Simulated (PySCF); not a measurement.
C₅H₁₀F₂OSi: full NMR table

* Formula: C5H10F2OSi
* SMILES: O[SiH2]/C(=C/CF)CCF
* Point group of the computed structure: C1
* Degrees of unsaturation: 1
* Carbon signals: 5
* Proton signals: 6

Structure with atom numbers: `[OH:1][SiH2:2]/[C:3](=[CH:4]/[CH2:5][F:6])[CH2:7][CH2:8][F:9]`. Each H is labelled by its parent atom.

Calculated, not measured (PySCF): geometry from GFN2-xTB, shieldings: GIAO PBE0/pcSseg-1. In vacuum, averaged over atoms made equivalent by symmetry, fast rotation or ring inversion, a single conformation, no relativistic terms.

Scale: 1H (σref 31.72) and 13C (σref 186.93) and 29Si (σref 349.16) vs TMS; 19F (σref 170.95) vs CFCl3; 17O (σref 336.08) vs H2O (reference shieldings calculated alike).

| carbon | δC, type | δH (multiplicity) | HMBC from (2–3 bonds) | span of the C tensor (ppm) |
| --- | --- | --- | --- | --- |
| C3 | 140.2, C | – | H(C4), H(C5), H(Si2), H(C8), H(C7) | 218 |
| C4 | 154.1, CH | 6.50 (m) | H(C5), H(Si2), H(C7) | 215 |
| C5 | 86.6, CH2 | 5.72 (m) | H(C4) | 82 |
| C7 | 34.9, CH2 | 2.22 (m) | H(C4), H(Si2), H(C8) | 30 |
| C8 | 86.8, CH2 | 4.70 (m) | H(C7) | 91 |

Other nuclei:
```tsv
atoms	nucleus	environment	δ (ppm)	σ (ppm)
H(Si2)	1H	hydrogen on a silicon bonded to C, O	5.17	26.54
H(O1)	1H	hydrogen on an oxygen bonded to Si	1.30	30.42
F9	19F	fluorine on an sp3 carbon	-242.9	413.9
F6	19F	fluorine on an sp3 carbon	-258.8	429.8
Si2	29Si	silicon bonded to C, O, 2 H	-34.9	384.0
O1	17O	oxygen bonded to Si, H	7.3	328.8
```

1. Carbon types of the structure: 1 × C, 1 × CH, 3 × CH2, leaving 3 H on heteroatoms.
2. δC 154.1: alkene CH; the olefinic region.
3. δC 140.2: fully substituted alkene carbon; the olefinic region.
4. δC 86.8: sp3 CH2 bonded to F; the inductive effect lowers its shielding.
5. δC 86.6: allylic sp3 CH2 bonded to F; the inductive effect lowers its shielding.
6. δH 1.30: hydrogen on an oxygen bonded to Si; exchangeable, gas-phase position.

Exchangeable OH/NH protons stand at their gas-phase positions; hydrogen bonding in a real sample shifts them, mostly to higher δ. Splittings by 19F in the carbon and heteronuclear signals aren't shown, as no couplings were computed. Shifts are as computed. Against solution values, carbons near 30 ppm lie about +3 ppm off and those near 130 ppm about +5 ppm. Of 1211 compounds with measured shifts, 218 miss one by over three times the rms of a fit or turn the order of signals round; such compounds aren't used in these exercises. Unscaled 19F shifts against computed CFCl3 carry errors that often reach 10 to 50 ppm. Experimental scales use liquid or dissolved standards, which lie at an offset from isolated H2O (liquid H2O: subtract about 36 ppm). No couplings were computed; multiplicities are counted from neighbouring protons, with m where these are inequivalent, close in shift, in a saturated or five-membered ring or joined by F or P, and br s for small geminal =CH2 splittings.

The PBE0/pcSseg-1 NMR shielding run behind this (19 atoms in its input) took 37 s of wall time on one thread of Arm Neoverse V1, with a peak memory of 0.95 GiB. The host was shared with other jobs.
